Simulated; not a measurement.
Results of a calculation; reference values are marked as such.
All-electron atom: Pa2+ in [Xe] 4f14 5d10 5f4 6p6 6d1 (not the ground configuration). Code: a radial shooting solver on a logarithmic mesh with Libxc functionals. Model: scalar-relativistic Kohn-Sham, revPBE, spin-polarised, spherical densities, finite nucleus; open shells are filled with parallel spins first (spin-orbit coupling, left out, can overturn this in heavy ions); Fermi nuclear charge, rms radius 5.6995 fm.

Radial electron density D(r) = 4 pi r^2 rho(r):

r (bohr),D(r) (e/bohr),spin D(r)
0.001391,31.76,-0.000156
0.0019,46.12,-0.000222
0.002575,64.14,-0.000300
0.003517,85.89,-0.000385
0.004805,108.0,-0.000459
0.006512,124.7,-0.000501
0.008897,131.0,-0.000525
0.01215,124.5,-0.000633
0.01647,115.6,-0.00103
0.0225,123.2,-0.00182
0.03074,154.5,-0.00221
0.04167,178.0,-0.0000573
0.05692,160.7,0.00748
0.07776,140.9,0.0272
0.1054,164.7,0.0924
0.144,156.3,0.281
0.1967,106.4,0.565
0.2666,117.8,0.615
0.3642,104.0,0.194
0.4975,50.40,0.0480
0.6743,37.84,1.13
0.9212,26.13,2.60
1.258,12.38,2.87
1.706,7.666,2.20
2.33,3.702,1.28
3.183,0.9550,0.509
4.314,0.1558,0.125
5.894,0.01448,0.0140
8.052,0.0004589,0.000458

D(r) has 4 maxima, at r = 0.00876, 0.0430, 0.120, 0.298 bohr, and minima at 0.0176, 0.0759, 0.213 bohr, inside which lie 1.84, 10.85, 30.18 electrons.

Timing: the run behind this took 0.43 s of wall time on one thread (processor not recorded).
